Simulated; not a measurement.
Kr4+, 32 electrons, occupied as [Ar] 3d10 4s2 5s2 (not the ground configuration). Calculated with a radial shooting solver on a logarithmic mesh with Libxc functionals: scalar-relativistic Kohn-Sham, PBE, spin-polarised, spherical densities, point nucleus.

Unscreened Slater integrals over Kohn-Sham orbitals (hartree). They are taken over the spin-up orbitals. Empty in this configuration: 4p.

\begin{tabular}{lr}
integral & value \\ \hline
F0(5s,5s) & 0.30798 \\
F0(5s,4s) & 0.37877 \\
G0(5s,4s) & 0.025423 \\
F0(5s,3d) & 0.41770 \\
G2(5s,3d) & 0.016560 \\
F0(5s,3p) & 0.41814 \\
G1(5s,3p) & 0.015064 \\
F0(5s,4p) & 0.37214 \\
G1(5s,4p) & 0.038403 \\
F0(4s,4s) & 0.65017 \\
F0(4s,3d) & 0.82118 \\
G2(4s,3d) & 0.076888 \\
F0(4s,3p) & 0.82303 \\
G1(4s,3p) & 0.065242 \\
F0(4s,4p) & 0.61574 \\
G1(4s,4p) & 0.41837 \\
F0(3d,3d) & 1.6664 \\
F2(3d,3d) & 0.80369 \\
F4(3d,3d) & 0.50683 \\
F0(3d,3p) & 1.6616 \\
F2(3d,3p) & 0.80028 \\
G1(3d,3p) & 0.96151 \\
G3(3d,3p) & 0.59936 \\
F0(3d,4p) & 0.75389 \\
F2(3d,4p) & 0.18062 \\
G1(3d,4p) & 0.062655 \\
G3(3d,4p) & 0.059197 \\
F0(3p,3p) & 1.6743 \\
F2(3p,3p) & 0.84085 \\
F0(3p,4p) & 0.75533 \\
F2(3p,4p) & 0.17707 \\
G0(3p,4p) & 0.046638 \\
G2(3p,4p) & 0.055047 \\
F0(4p,4p) & 0.58703 \\
F2(4p,4p) & 0.31197 \\
\end{tabular}

Cost: the calculation behind this took 0.15 s of wall time on one thread (processor not recorded).
